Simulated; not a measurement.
The numbers below are computed, except where a source is named.
Mc, configuration [Rn] 5f14 6d10 7s2 7p3 (a chosen configuration; the ground configuration is not known). Level of theory: Dirac Kohn-Sham, BLYP, spin-unpolarised, spherical densities, finite nucleus; open shells fill j = l - 1/2 first; Fermi nuclear charge, rms radius 6.1 fm (estimated from 0.836 A^(1/3) + 0.57 fm) (a radial shooting solver on a logarithmic mesh with Libxc functionals).

Normalised radial functions P(r) = r R(r) (large component), r in bohr:

r,7p3/2
0.0009876,0.0009
0.001622,0.0021
0.002642,0.0048
0.004339,0.0106
0.007068,0.0217
0.01161,0.0399
0.01891,0.0582
0.0308,0.0518
0.05058,-0.0135
0.0824,-0.0811
0.1353,0.0144
0.2204,0.1022
0.362,-0.1216
0.5897,-0.0081
0.9606,0.2382
1.577,-0.1558
2.57,-0.5344
4.22,-0.4651
6.874,-0.1979
11.29,-0.0343

7p3/2: eigenvalue -2.543 eV, 5 radial nodes at r = 0.0469, 0.130, 0.286, 0.596, 1.37 bohr, <r> = 3.87 bohr, 90 % of the charge inside 5.98 bohr.

Timing: the run behind this took 0.26 s (wall time) on one thread (processor not recorded).
